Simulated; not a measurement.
Program: an electronic-structure code. Geometries: PBE0-D4/def2-TZVP. ΔE: electronic, gas phase. CBS: MP2 limit from def2 TZ/QZ plus the TZ coupled-cluster correction, frozen cores. This one scheme is used for every species. DFT in def2-TZVPP. B3LYP here is the variant with VWN-RPA as its local correlation; programs differ in this. For Ga outer-core shells are correlated without core-valence functions, which leaves a few kJ/mol of doubt a bond. Scalar relativity is left out up to krypton. One conformer a species, not always the lowest.

Reaction (cleavage of the P–Ga bond): `[PH2][GaH2]` + `N=C=O` → `O=C=NP` + `[GaH3]`

`[PH2][GaH2]`:

```xyz
6

P     1.113    0.172   -0.825
Ga   -0.942   -0.272    0.129
H     1.870   -0.491    0.176
H     1.247    1.465   -0.258
H    -2.050    0.838    0.106
H    -1.237   -1.713    0.672
```

`N=C=O`:

```xyz
4

N    -0.542   -0.445   -0.308
C     0.481    0.091    0.048
O     1.531    0.508    0.313
H    -1.469   -0.155   -0.054
```

`O=C=NP`:

```xyz
6

O    -1.815   -0.012    2.015
C    -1.033    0.060    1.154
N    -0.230    0.230    0.281
P     0.717   -0.598   -0.864
H     1.939    0.082   -0.611
H     0.423    0.239   -1.975
```

`[GaH3]`:

Z-matrix (Å, degrees):
```
Ga
H 1 1.568
H 1 1.568 2 120.0
H 1 1.568 2 120.0 3 -179.9
```

| level | ΔE (kcal/mol) |
| --- | --- |
| BLYP-D4 | 14.5 |
| B3LYP-D4 | 14.2 |
| CAM-B3LYP-D4 | 13.0 |
| BLYP | 14.6 |
| r2SCANh | 16.5 |
| BHLYP | 12.9 |
| HF/def2-QZVPP | 10.1 |
| MP2/CBS(def2) | 15.8 |

Q: What does CCSD(T)/CBS give? (Estimate.)

A: The calculation gave: +16.2 kcal/mol. The listed levels differ from it by -1.7, -2.0, -3.2, -1.6, 0.3, -3.3, -6.1, -0.4 kcal/mol.

Largest T1 diagnostic among the species: 0.018.

Leaving LDA and LC-ωPBE aside and taking each functional with its dispersion term where it has one, the values, not all of them listed here, spread over 4.2 kcal/mol, from CAM-B3LYP-D4 to PBE-D4. From BLYP to BHLYP (50 % exact exchange), in def2-TZVPP and without D4, ΔE moves by −1.7 kcal/mol.

CCSD(T)/CBS has its own doubt, a few kJ/mol and more with outer-core shells, so smaller differences from it don't rank the levels.

Wall times of runs on species here (4 to 6 atoms): BLYP-D4/def2-TZVPP single point (4 runs), 0.7 to 2.1 s each; PBE0-D4/def2-TZVPP single point (4 runs), 0.75 to 2.9 s each; B3LYP-D4/def2-TZVPP single point (4 runs), 1.1 to 3.9 s each; MP2/def2-QZVPP single point (2 runs), 9.5 to 15 s each; PBE0-D4/def2-TZVP relaxation (4 runs), 2.3 to 29 s each; PBE0-D4/def2-TZVP vibrational analysis (4 runs), 14 to 67 s each. They ran on 2 threads of Arm Neoverse N1 or Arm Neoverse V1 (where recorded). Some hosts were shared with other jobs. The program was a development build.
